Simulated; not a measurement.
All-electron atom: Bi II in [Hg] 6p1 5f1 (not the ground configuration).

Method: Dirac Kohn-Sham, XLYP, spin-unpolarised, spherical densities, point nucleus; open shells fill j = l - 1/2 first; computed with a radial shooting solver on a logarithmic mesh with Libxc functionals.

Energy parts (hartree):
| part | energy |
|---|---|
| total | -21583.0375 |
| kinetic | 25251.3684 |
| electron-nucleus | -54692.3998 |
| Hartree | 8258.4645 |
| exchange-correlation | -400.4706 |

Orbitals (lengths in bohr, moments of r in powers of bohr; <r^-3> diverges for s and p1/2; r(max) is where P^2 peaks):
orbital  occ.  eigenvalue (hartree)      <r>    r(max)   <r^-3>
1s1/2       2             -3327.622  0.01578  0.009649        -
2s1/2       2             -597.7231  0.06575   0.05639        -
2p1/2       2             -574.2280  0.05388   0.04118        -
2p3/2       4             -488.9302  0.06292   0.04901    24420
3s1/2       2             -144.6140   0.1710    0.1587        -
3p1/2       2             -134.0162   0.1615    0.1478        -
3p3/2       4             -114.9179   0.1780    0.1636     5795
3d3/2       4             -97.58790   0.1545    0.1269     1019
3d5/2       6             -93.54015   0.1595    0.1312    827.0
4s1/2       2             -33.54704   0.3768    0.3562        -
4p1/2       2             -28.94232   0.3777    0.3536        -
4p3/2       4             -24.23477   0.4125    0.3855     1436
4d3/2       4             -16.75644   0.4161    0.3763    229.9
4d5/2       6             -15.87822   0.4272    0.3859    182.2
4f5/2       6              -6.17304   0.4381    0.3398    40.65
4f7/2       8              -5.97124   0.4442    0.3442    38.46
5s1/2       2              -6.25406   0.8312    0.7712        -
5p1/2       2              -4.65768   0.8850    0.8067        -
5p3/2       4              -3.74901   0.9746    0.8830    273.1
5d3/2       4              -1.52634    1.205     1.016    29.84
5d5/2       6              -1.41529    1.247     1.047    23.02
5f5/2       1              -0.08605    7.881     7.030  0.02161
5f7/2       0              -0.08598    7.894     7.040  0.02063
6s1/2       2              -0.96585    2.086     1.842        -
6p1/2       1              -0.62434    2.476     2.129        -
6p3/2       0              -0.52923    2.761     2.378    28.02

The highest occupied level is 5f5/2 at -2.342 eV. The configuration is held as typed, so some empty levels lie below it. The density falls to 0.001 e/bohr^3 at r = 4.08 bohr. Summed over all electrons, <r^2> = 121.0 bohr^2, which gives a Langevin (diamagnetic) susceptibility term of -95.8 x 10^-6 cm^3/mol.

Cost: the run behind this took 0.16 s of wall time on one thread (processor not recorded).
